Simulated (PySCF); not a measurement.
## 19F shieldings along a series

GIAO PBE0/pcSseg-1 on GFN2-xTB geometries (PySCF 2.14, gas phase, non-relativistic):

```tsv
SMILES	IAO charge (e) of F	σ(F) (ppm)
[H]/N=C\CN[Si@@H](N)F	-0.550	325.3
C=CCN[Si@H](N)F	-0.553	322.6
CC(C)(C)CN[Si@@H](N)F	-0.551	322.3
N#CCCN[Si@H](N)F	-0.546	360.4
CC#CCN[Si@@H](N)F	-0.552	322.0
N[Si@H](F)NCC1CCC1	-0.544	354.5
C=CCCN[Si@@H](N)F	-0.553	322.0
NCCN[Si@H](N)F	-0.544	340.4
N[Si@H](F)NCC[SiH3]	-0.552	318.1
CC(C)CN[Si@@H](N)F	-0.551	323.0
```

Problem. Fit σ(F) as a line in the IAO charge of F. How well does it hold?

Solution. σ = 2384.7 + 3736.5 x, with x in e; correlation +0.88, rms deviation 6.9 ppm, largest 15.9 ppm at `N#CCCN[Si@H](N)F`. A charge says how many electrons sit at the atom, not how easily they circulate, so such a line holds only within like compounds.

Problem. A further member, `CCCN[Si@H](N)F`, has x = -0.552. What does the line predict, and what does the calculation give?

Solution. The line gives 322.2 ppm; the calculation 321.7 ppm, a difference of -0.5 ppm, within the usual scatter of the fit.

Run times: 11 timed runs behind this (PBE0/pcSseg-1 NMR shielding; inputs of 15 to 24 atoms) took 34 to 99 s of wall time each (median 57 s), on one thread of various Arm Neoverse processors. The hosts were shared with other jobs, which can slow a run.
